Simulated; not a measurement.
Ac4+, 85 electrons, occupied as [Hg] 6p4.75 7s0.25 (fractional occupations, a model configuration). Calculated with a radial shooting solver on a logarithmic mesh with Libxc functionals: scalar-relativistic Kohn-Sham, LDA (Slater exchange, Perdew-Wang correlation), spin-polarised, spherical densities, point nucleus; open shells are filled with parallel spins first (spin-orbit coupling, left out, can overturn this in heavy ions).

X-ray form factor f0, the Fourier transform of the density (f0(0) = 85):

| sin(theta)/lambda (1/angstrom) | f0 (electrons) |
|---|---|
| 0.05 | 84.131 |
| 0.1 | 81.729 |
| 0.15 | 78.287 |
| 0.2 | 74.346 |
| 0.25 | 70.320 |
| 0.3 | 66.455 |
| 0.4 | 59.539 |
| 0.5 | 53.637 |
| 0.6 | 48.514 |
| 0.8 | 40.169 |
| 1 | 33.851 |
| 1.25 | 27.733 |
| 1.5 | 22.937 |
| 2 | 16.787 |

Time and hardware: the run behind this needed 0.34 s on one thread (processor not recorded).
